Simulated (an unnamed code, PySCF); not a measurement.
Energy difference R1 → P1, each structure at its B3LYP-D3(BJ)/def2-TZVP stationary point, reached from a drawn start; harmonic modes at that level show minima.
R1, BClGeH6O (SMILES B[O][GeH3].Cl) (charge 0, multiplicity 1):
```xyz
10

O      0.367     0.076    -0.035
Ge    -1.408    -0.110     0.352
H     -1.593    -1.595     0.675
H     -2.141     0.312    -0.924
H     -1.698     0.808     1.546
B      1.266     0.861     0.593
H      0.932     1.544     1.520
H      2.390     0.846     0.190
H      0.873    -0.967    -1.451
Cl     1.011    -1.776    -2.464
```
P1, BClGeH6O (SMILES BO.[Cl][GeH3]) (charge 0, multiplicity 1):
```xyz
10

Ge    -1.128    -1.550     1.151
H     -1.575    -2.746     1.998
H     -1.639    -1.629    -0.288
H     -1.432    -0.211     1.825
Cl     1.060    -1.706     1.042
B      0.967     1.920    -1.384
H      0.263     2.750    -1.873
H      2.158     1.935    -1.511
O      0.364     0.947    -0.672
H      0.962     0.290    -0.289
```

P less R. No zero-point or thermal terms; no spin–orbit coupling. One arrangement of each flexible species, with no search for the lowest. No counterpoise correction.

Cores are frozen in the correlated methods. In cc and def2 sets filled d and f shells under p-block atoms count as core. CBS: X⁻³ extrapolation of the correlation energy, Hartree–Fock from the larger set.

Programs: unnamed code; PySCF for the D3/D4 terms. All values are computed, each at the level named.

The comparison value is -40.6 kJ/mol (MP2/CBS(def2-TZVPPD, def2-QZVPPD) + ΔCCSD(T)/def2-TZVPPD). It is a level with limits of its own, not the exact answer.

Task: Order these levels by how close they come to the comparison value for the reaction energy, closest first: PBE/def2-TZVPPD, r2SCAN/def2-TZVPPD, PBE0-D3(BJ)/def2-TZVPPD. Give each level's value less the comparison value.

Result: r2SCAN/def2-TZVPPD (-2.7 kJ/mol), PBE/def2-TZVPPD (-4.6 kJ/mol), PBE0-D3(BJ)/def2-TZVPPD (-6.0 kJ/mol)
